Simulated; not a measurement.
One start relaxed at several levels (unnamed code in def2-TZVP with def2 ECPs; correlated levels with the program's default frozen cores; PBE unrestricted, r2SCAN unrestricted, B3LYP (VWN5) unrestricted, PBE0 unrestricted, CCSD(T) restricted): [SnI]+, multiplicity 1.

```xyz
2

Sn    -0.8617    -0.7149    -0.7561
I      0.8617     0.7149     0.7561
```
Charge +1, spin multiplicity 1.

CCSD(T) started from a stationary point reached with PBE0/def2-TZVP with def2 ECPs. Bonds are judged by distance (1.2 times the sum of covalent radii, 1.32 for bridging hydrogen, 1.5 where pieces are held stiffly; atoms across a flat four-ring of two O, N, S or halogen bridges, and doubly bridged s-block atoms, are not joined).

```tsv
level	first stationary point	lowering from it (kcal/mol)	final structure	point group	I–Sn bonds (Å)	lowest mode (cm⁻¹)	rough cost (core-s, shared machine)
PBE	minimum	0.0	same bonds	C∞v	2.620	231	20
r2SCAN	minimum	0.0	same bonds	C∞v	2.596	241	40
B3LYP (VWN5)	minimum	0.0	same bonds	C∞v	2.618	234	40
PBE0	minimum	0.0	same bonds	C∞v	2.592	243	40
CCSD(T)	minimum	0.0	same bonds	C∞v	2.593	243	700 (from a pre-relaxed start)
```

No other multiplicity that converged ends lower. Spin–orbit coupling is left out, which matters for heavy atoms.
PBE, r2SCAN, B3LYP (VWN5), PBE0: At the end point <S²> = 0.00.
CCSD(T): Frozen orbitals beyond the core potentials: 8.
